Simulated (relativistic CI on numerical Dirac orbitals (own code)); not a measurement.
# Energy levels of Fm83+

Computed by Dirac-Coulomb-Breit CI, KLI orbitals optimised for each configuration, model QED (radiative potential, 1s self-energy scaled to tabulated hydrogen-like ionisation energies), unscaled Slater integrals (own radial code, finite nucleus).

Configuration list (outside the closed core [Ne]): 3s2 3p5, 3s2 3p4 3d, 3s 3p6, 3s 3p5 3d, 3s 3p4 3d2, 3p6 3d, 3s2 3p3 3d 4p, 3s2 3p4 4s, 3s 3p4 3d 4s, 3s2 3p4 4p, 3p6 4s, 3s2 3p4 4d, 3p6 4p, 3s2 3p4 4f, 3s 3p5 4s, 3s 3p5 4p, 3p5 3d 4p, 3s 3p5 4d, 3s 3p5 4f, 3s2 3p4 5s, 3s2 3p3 4s 4p, 3s2 3p4 5p, 3s2 3p4 5d, 3s2 3p4 5f, 3s2 3p4 5g, 3s 3p4 4s2, 3s 3p5 5s, 3s2 3p4 6s, 3s2 3p3 3d2, 3s2 3p2 3d3, 3s 3p3 3d3, 3s2 3p2 3d2 4s, 3s2 3p2 3d2 4p, 3s2 3p2 3d2 4d, 3p5 3d2, 3p4 3d3, 3p4 3d2 4s, 3p4 3d2 4p, 3p4 3d2 4d, 3s2 3p3 3d 4s, 3s 3p3 3d2 4s, 3s2 3p2 3d 4s2, 3s2 3p2 3d 4s 4p, 3s2 3p2 3d 4s 4d, 3p5 3d 4s, 3p4 3d 4s2, 3p4 3d 4s 4p, 3p4 3d 4s 4d, 3s2 3p3 4s2, 3s 3p3 3d 4s2, 3s2 3p2 4s2 4p, 3s2 3p2 4s2 4d, 3s2 3p3 4p2, 3s2 3p2 3d 4p2, 3s 3p3 3d 4p2, 3s2 3p2 4s 4p2, 3s2 3p2 4p3, 3s2 3p2 4p2 4d. Double excitations out of closed p, d and f shells are left out; levels of such configurations are missing from the list, as are those of other unlisted configurations, and high levels can miss mixing partners. These lack a partner that the ground configuration has and come out too high: 3s2 3p4 4f, 3s 3p5 4p, 3s 3p5 4d, 3s 3p5 4f, 3s2 3p4 5s.

The lowest level is 3s2 3p5 2P°_3/2, with 100 % of that term; Hund's rules for 3s2 3p5 give 2P° with J = 3/2, in agreement.

| No. | Configuration | Term | J | E (eV) | % | Landé g | Lifetime (s) |
| --- | --- | --- | --- | --- | --- | --- | --- |
| 1 | 3s2 3p5 | 2P° | 3/2 | 0.00 | 100 | 1.307 |  |
| 2 | 3p4(1D) 3d | 2D | 3/2 | 349.91 | 34 | 1.158 | 1.58e-10 |
| 3 | 3p4(3P) 3d | 4D | 5/2 | 360.23 | 32 | 1.129 | 5.62e-11 |
| 4 | 3p4(3P) 3d | 4P | 1/2 | 361.45 | 53 | 1.789 | 1.89e-11 |
| 5 | 3p4(3P) 3d | 2F | 7/2 | 361.93 | 38 | 1.082 | 2.82e-02 |
| 6 | 3p4(1S) 3d | 2D | 3/2 | 393.03 | 65 | 0.814 | 1.07e-10 |
| 7 | 3p4(1D) 3d | 2F | 7/2 | 669.08 | 49 | 1.231 | 5.91e-09 |
| 8 | 3p4(3P) 3d | 4F | 9/2 | 671.00 | 67 | 1.235 | 6.05e-09 |
| 9 | 3p4(3P) 3d | 2P | 1/2 | 686.01 | 64 | 1.062 | 1.53e-12 |
| 10 | 3p4(1S) 3d | 2D | 5/2 | 715.27 | 56 | 1.190 | 5.42e-10 |
| 11 | 3p3(2P°) 3d2(3F) | 4F° | 3/2 | 721.98 | 27 | 0.884 | 2.60e-11 |
| 12 | 3p4(3P) 3d | 2P | 3/2 | 725.37 | 45 | 1.192 | 4.03e-13 |
| 13 | 3p4(3P) 3d | 2D | 5/2 | 731.18 | 63 | 1.190 | 2.87e-13 |
| 14 | 3s2 3p3 3d2 | 2F° | 5/2 | 731.97 | 24 | 0.966 | 1.78e-11 |
| 15 | 3p3(2P°) 3d2(3F) | 2G° | 7/2 | 732.58 | 27 | 1.010 | 3.78e-11 |
| 16 | 3p3(2P°) 3d2(3F) | 4D° | 1/2 | 732.98 | 48 | 0.214 | 1.08e-11 |
| 17 | 3p3(2P°) 3d2(1S) | 2P° | 3/2 | 772.09 | 24 | 1.318 | 1.89e-11 |
| 18 | 3p3(2P°) 3d2(3F) | 4G° | 9/2 | 1035.63 | 33 | 1.154 | 4.19e-11 |
| 19 | 3p3(2P°) 3d2(3F) | 4F° | 7/2 | 1043.47 | 22 | 1.191 | 4.75e-12 |
| 20 | 3p3(2P°) 3d2(3F) | 4D° | 3/2 | 1060.93 | 34 | 1.069 | 8.70e-13 |
| 21 | 3p3(2P°) 3d2(3F) | 2F° | 5/2 | 1061.27 | 24 | 1.136 | 9.36e-13 |
| 22 | 3p3(2P°) 3d2(1G) | 2H° | 11/2 | 1061.64 | 43 | 1.115 | 8.60e-11 |
| 23 | 3p3(2D°) 3d2(3P) | 4P° | 1/2 | 1061.65 | 41 | 1.588 | 9.40e-13 |
| 24 | 3p3(2P°) 3d2(3P) | 4D° | 5/2 | 1062.43 | 27 | 1.334 | 2.91e-12 |
| 25 | 3s2 3p3 3d2 | 2F° | 7/2 | 1069.88 | 31 | 1.079 | 1.05e-12 |
| 26 | 3p3(2P°) 3d2(1G) | 2G° | 7/2 | 1087.68 | 24 | 1.101 | 3.58e-13 |
| 27 | 3p3(2P°) 3d2(3P) | 2D° | 5/2 | 1088.04 | 26 | 1.168 | 3.77e-13 |
| 28 | 3p3(2P°) 3d2(3P) | 2P° | 3/2 | 1094.07 | 23 | 1.309 | 3.53e-13 |
| 29 | 3p3(2P°) 3d2(1G) | 2G° | 9/2 | 1095.74 | 39 | 1.064 | 3.26e-13 |
| 30 | 3p3(2P°) 3d2(3P) | 2D° | 3/2 | 1107.54 | 26 | 1.052 | 4.72e-13 |
| 31 | 3p3(2P°) 3d2(1G) | 2F° | 5/2 | 1115.98 | 47 | 0.925 | 4.69e-13 |
| 32 | 3p2(3P) 3d3(2D) | 4F | 3/2 | 1118.85 | 33 | 0.747 | 7.95e-12 |
| 33 | 3p3(2P°) 3d2(3P) | 2P° | 1/2 | 1120.61 | 49 | 0.660 | 4.74e-13 |
| 34 | 3p3(2P°) 3d2(3F) | 4G° | 11/2 | 1371.68 | 44 | 1.203 | 1.01e-12 |
| 35 | 3p3(2P°) 3d2(1D) | 2D° | 5/2 | 1386.55 | 31 | 1.201 | 6.83e-13 |
| 36 | 3p3(2P°) 3d2(1D) | 2F° | 7/2 | 1390.58 | 31 | 1.218 | 7.94e-13 |
| 37 | 3p3(2P°) 3d2(3F) | 4F° | 9/2 | 1395.32 | 42 | 1.199 | 3.35e-13 |
| 38 | 3p3(2P°) 3d2(1D) | 2P° | 1/2 | 1415.54 | 48 | 0.982 | 2.80e-13 |
| 39 | 3p3(2P°) 3d2(3F) | 2F° | 7/2 | 1437.52 | 34 | 1.171 | 2.00e-13 |
| 40 | 3p2(1S) 3d3(4F) | 4F | 5/2 | 1440.89 | 33 | 1.048 | 5.73e-13 |
| 41 | 3p3(2P°) 3d2(3F) | 2D° | 5/2 | 1442.32 | 31 | 1.147 | 3.02e-13 |
| 42 | 3p3(2P°) 3d2(1S) | 2P° | 3/2 | 1443.17 | 33 | 1.267 | 4.87e-13 |
| 43 | 3p2(1S) 3d3(4P) | 4P | 3/2 | 1450.09 | 19 | 1.131 | 5.43e-13 |
| 44 | 3p2(1S) 3d3(2H) | 2H | 9/2 | 1454.31 | 27 | 1.003 | 5.20e-13 |
| 45 | 3p2(1S) 3d3(2G) | 2G | 7/2 | 1456.65 | 26 | 1.011 | 5.20e-13 |

Energies count from the lowest computed level; ° marks odd parity; lifetimes are radiative, by E1, M1, E2, M2, E3 decay to levels of this space only. Percentages are summed over parent terms; the parents shown are those of the largest component, closed shells are left out there.

The mean weight of the leading LS term, summed over parents, in these 45 levels is 39 %, and that of the leading jj configuration (from the same eigenvectors) 100 %, so jj coupling describes them better and the LS labels are nominal.

At this charge energies of transitions that change n are usually good to better than 1 %, and those within a shell (Δn = 0) to a few per cent.

LS names give the leading component of a level, which can be under half, so a name can repeat, a term be missing and a line seem to break the LS rules.

The run behind this took 18 s of wall time on one thread of Intel Xeon Platinum 8259CL (Skylake/Cascade Lake). The host was shared, so the time is rough.
